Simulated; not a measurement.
All-electron atom: Ca4+ in [Ne] 3s2 3p4. Method: scalar-relativistic Kohn-Sham, SCAN, spin-polarised, spherical densities, finite nucleus; open shells are filled with parallel spins first; meta-GGA in the generalised Kohn-Sham scheme; Fermi nuclear charge, rms radius 3.4776 fm; computed with a radial shooting solver on a logarithmic mesh with Libxc functionals.

Unscreened Slater integrals over Kohn-Sham orbitals (eV). They are taken over the spin-up orbitals.

integral    value
F0(3p,3p)  21.219
F2(3p,3p)  10.840
F0(3p,3s)  21.760
G1(3p,3s)  14.609
F0(3p,2p)  28.569
F2(3p,2p)  5.6207
G0(3p,2p)  2.2562
G2(3p,2p)  2.3183
F0(3s,3s)  22.357
F0(3s,2p)  29.527
G1(3s,2p)  2.4352
F0(2p,2p)  76.316
F2(2p,2p)  35.694

Derived for the open shells (J is the average intra-shell exchange parameter used in DFT+U). 3p: J = F2/5 = 2.168 eV; in LS coupling 1D lies 6 F2/25 = 2.602 eV above 3P.

The calculation behind this took 0.2 s of wall time on one thread (processor not recorded).
